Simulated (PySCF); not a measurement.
Al(H)3(MeCN) (C2H6AlN), SMILES CC#N.[AlH3] (of its parts, which are bonded in the computed structure), neutral, multiplicity 1.

Geometry: PBE0-D3(BJ)/def2-SVP.

Computed with PBE0-D3(BJ)/def2-SVP (PySCF).

Frequencies are harmonic and unscaled.

Modes within 1.5 cm⁻¹ of each other (mostly degenerate sets) share a row, with their intensities summed.

| mode | ν (cm⁻¹) | IR (km/mol) | Raman (Å⁴/amu) | depolarisation | moving atoms (share of kinetic energy) |
|---|---|---|---|---|---|
| 1 | 16 | 0.0 | 0.0 | – | H 100 % |
| 2–3 | 100 | 0.1 | 3.5 | 0.75 | N 46 %, H 24 %, C 22 % |
| 4 | 312 | 9.4 | 6.4 | 0.36 | Al 54 %, C 27 %, N 11 % |
| 5–6 | 394 | 5.1 | 14.2 | 0.75 | C 50 %, H 36 %, N 13 % |
| 7–8 | 530 | 65.4 | 11.7 | 0.75 | H 70 %, N 20 % |
| 9 | 750 | 621.7 | 24.5 | 0.58 | H 92 % |
| 10–11 | 765 | 380.5 | 47.6 | 0.75 | H 95 % |
| 12 | 992 | 1.3 | 24.6 | 0.24 | C 51 %, N 29 %, H 19 % |
| 13–14 | 1033 | 15.0 | 2.2 | 0.75 | H 65 %, C 35 % |
| 15 | 1379 | 3.3 | 30.0 | 0.50 | H 75 %, C 24 % |
| 16–17 | 1429 | 33.3 | 26.7 | 0.75 | H 97 % |
| 18–19 | 1866 | 599.4 | 155.3 | 0.75 | H 95 % |
| 20 | 1884 | 51.3 | 302.8 | 0.01 | H 100 % |
| 21 | 2461 | 35.2 | 487.0 | 0.31 | C 61 %, N 39 % |
| 22 | 3075 | 1.5 | 237.9 | 0.04 | H 97 % |
| 23–24 | 3186 | 11.4 | 157.8 | 0.75 | H 90 %, C 10 % |
